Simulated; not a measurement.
Computed with an electronic-structure code on PBE0-D4/def2-TZVP structures; ΔE is electronic, products minus reactants. CBS: MP2 limit from def2 TZ/QZ plus the TZ coupled-cluster correction, frozen cores. This one scheme is used for every species. Functionals use def2-TZVPP. For Br outer-core shells are correlated without core-valence functions, which leaves a few kJ/mol of doubt a bond. Scalar relativity is left out up to krypton. Each species was taken in one conformer, which may not be the lowest.

Reaction (ligand exchange at a B–C bond): `CB(N)Br` + H₂S → `NB(S)Br` + CH₄

| level | ΔE (kJ/mol) |
| --- | --- |
| B2PLYP | -54.8 |
| HF/def2-QZVPP | -46.7 |

(1) What does CCSD(T)/CBS give? (Estimate.)

Largest T1 diagnostic among the species: 0.010.

## Answers

(1) The program gave: -53.5 kJ/mol. The listed levels differ from it by -1.3, 6.8 kJ/mol.

In def2-TZVPP, CCSD(T) changes the Hartree–Fock value by −4.9 kJ/mol (the triples alone add −2.6 kJ/mol) and MP2 changes it by −10.9 kJ/mol.

CCSD(T)/CBS has its own doubt, a few kJ/mol and more with outer-core shells, so smaller differences from it don't rank the levels.

Wall times of runs on species here (3 to 9 atoms): PBE0-D4/def2-TZVPP single point (4 runs), 0.25 to 4.2 s each on 2 to 4 threads; MP2/def2-QZVPP single point, 12 s on 4 threads. They ran on AMD EPYC 7B13 or AMD EPYC 7R13 (where recorded). Some hosts were shared, and the program was a development build.
